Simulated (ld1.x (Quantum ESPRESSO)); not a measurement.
LDA (PZ) ultrasoft dataset for barium, scalar-relativistic all-electron reference.

Ba (Z = 56), ultrasoft, made with ld1.x (Quantum ESPRESSO) 7.5 (LDA (PZ), scalar-relativistic). Core [Kr] 4d10, reference 5s2 5p6 5d0 6s2 6p0. Waves: 5s (bound): rcut 2.10, rcutus 2.75 bohr; 6s (bound): rcut 2.10, rcutus 2.75 bohr; 5p (bound): rcut 2.65, rcutus 3.15 bohr; 6p (bound, empty): rcut 2.65, rcutus 3.15 bohr; 5d (bound, empty): rcut 3.50, rcutus 4.55 bohr; 5d channel at 3.45 Ry: rcut 3.50, rcutus 4.55 bohr. Local part: all-electron potential smoothed inside 2.70 bohr (lloc = -1). Core correction: a·sin(br)/r model core inside 1.90 bohr. Augmentation charge: PSQ, inside the norm-conserving radii.

All-electron outer shells of the reference configuration (LDA (PZ), scalar-relativistic, ld1.x):

| shell | level (eV) | outermost node (bohr) | outermost maximum (bohr) |
| --- | --- | --- | --- |
| 4p | -180.62 | 0.35 | 0.65 |
| 4d | -89.65 | 0.32 | 0.70 |
| 5s | -33.80 | 0.80 | 1.47 |
| 5p | -18.80 | 0.86 | 1.67 |
| 6s | -3.35 | 1.96 | 4.05 |
| 5d | -2.14 | 1.00 | 2.52 |
| 6p | -1.28 | 2.36 | 5.40 |

Is a potential produced?

No. ld1.x (Quantum ESPRESSO) 7.5 stopped with "chargeps: negative rho": the spherical valence density built from the smooth waves and the augmentation charge turned negative at some radius.

Cost: the run behind this lasted 0.16 s of wall time on one thread (processor not recorded).
